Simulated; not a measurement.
A set of 12 reactions (isomerisation), with CCSD(T)/CBS values in kJ/mol:

| reaction | ΔE |
| --- | --- |
| `CC1=C(O)C1` → `CC#COC` | 1.6 |
| `CC([SiH3])CCl` → `C[Si](C)(C)Cl` | -270.2 |
| `S[SiH]1CC1` → `CC([SiH3])=S` | 57.8 |
| `N[SiH]1CS1` → `NC([SiH3])=S` | 132.5 |
| `[SiH3]OC([SiH3])S` → `CS[SiH2]O[SiH3]` | -269.3 |
| `FC1(F)CC1(F)F` → `F/C=C(\F)C(F)F` | -39.8 |
| `F[SiH]1CC[Se]1` → `CC1(F)[SiH2][Se]1` | 262.2 |
| `CC1C[SiH2]S1` → `C=CS[SiH2]C` | 25.5 |
| `OP[SiH2][SiH3]` → `O[SiH2][SiH2]P` | -108.7 |
| `C=C1NCO1` → `NCC=C=O` | -63.9 |
| `C[CH](N)[GaH2]` → `C[N](C)[GaH2]` | -53.9 |
| `C[Si@H]1O[C@@H]1N` → `C/C(O)=N\[SiH3]` | -43.8 |

Calculated with an electronic-structure code (gas phase, PBE0-D4/def2-TZVP geometries, no zero-point term in ΔE). CBS: MP2 limit from def2 TZ/QZ plus the TZ coupled-cluster correction, frozen cores. Double bonds are as drawn, so ΔE can hold a change between cis and trans. DFT in def2-TZVPP. B3LYP here is the variant with VWN-RPA as its local correlation; programs differ in this. For Ga, Se outer-core shells are correlated without core-valence functions, which leaves a few kJ/mol of doubt a bond. Scalar relativity is left out up to krypton. Each species was taken in one conformer, which may not be the lowest. Close contacts that the SMILES don't draw, and that count in the energies: Ga···N 2.54 Å in `C[CH](N)[GaH2]`.

Q: Give the mean, mean absolute and largest difference (level minus CCSD(T)/CBS, kJ/mol) for: PBE-D4, PBE0-D4, ωB97X-V, ωB97M-V, r2SCAN, PBE0, B3LYP, SCS-MP2/def2-TZVPP, CCSD/def2-TZVPP, CCSD(T)/def2-TZVPP, HF/def2-QZVPP, MP2/def2-QZVPP, SCS-MP2/def2-QZVPP, HF/CBS(def2). (Best estimate.)

A: Computed: 
```json
{"level": "PBE-D4", "mean": "3.4", "mean absolute": "11.2", "largest": "-27.0"}
{"level": "PBE0-D4", "mean": "6.4", "mean absolute": "9.1", "largest": "19.8"}
{"level": "ωB97X-V", "mean": "4.8", "mean absolute": "7.4", "largest": "17.2"}
{"level": "ωB97M-V", "mean": "2.5", "mean absolute": "4.5", "largest": "10.5"}
{"level": "r2SCAN", "mean": "0.4", "mean absolute": "7.0", "largest": "-16.6"}
{"level": "PBE0", "mean": "6.1", "mean absolute": "8.8", "largest": "19.8"}
{"level": "B3LYP", "mean": "-7.6", "mean absolute": "9.6", "largest": "-23.1"}
{"level": "SCS-MP2/def2-TZVPP", "mean": "-2.4", "mean absolute": "4.3", "largest": "-10.0"}
{"level": "CCSD/def2-TZVPP", "mean": "-0.9", "mean absolute": "3.2", "largest": "-8.1"}
{"level": "CCSD(T)/def2-TZVPP", "mean": "-1.1", "mean absolute": "3.3", "largest": "-6.9"}
{"level": "HF/def2-QZVPP", "mean": "-13.3", "mean absolute": "15.7", "largest": "-44.3"}
{"level": "MP2/def2-QZVPP", "mean": "1.6", "mean absolute": "6.7", "largest": "9.0"}
{"level": "SCS-MP2/def2-QZVPP", "mean": "-1.9", "mean absolute": "3.7", "largest": "-7.2"}
{"level": "HF/CBS(def2)", "mean": "-13.4", "mean absolute": "15.7", "largest": "-44.1"}
```

The largest T1 diagnostic in the set is 0.018, for `NC([SiH3])=S` (customary mark 0.02).

CCSD(T)/CBS is a level of theory with its own doubt, and the functionals carry their triple-zeta basis error, so these figures describe this set and don't rank the functionals.

Wall-clock times of runs on species here (9 to 14 atoms): PBE-D4/def2-TZVPP single point (24 runs), 0.95 to 6 s each on 2 to 4 threads; wB97X-V/def2-TZVPP single point (24 runs), 2.6 to 13 s each on 2 to 4 threads; B97M-V/def2-TZVPP single point (13 runs), 3.7 to 14 s each on 2 to 4 threads; MP2/def2-QZVPP single point (23 runs), 7 to 41 s each on 2 to 4 threads, plus one NVIDIA H100 GPU for one of the runs; PBE0-D4/def2-TZVP relaxation (24 runs), 14 s to 3.6 min each on 2 to 4 threads, plus one NVIDIA H100 GPU for one of the runs; CCSD(T)/def2-TZVPP single point (24 runs), 11 s to 16 min each on 2 to 4 threads, plus one NVIDIA H100 GPU for one of the runs. They ran on various AMD EPYC, Arm Neoverse and Intel Xeon processors (where recorded). Some hosts and some GPUs were shared, so the times are rough. The program was a development build.
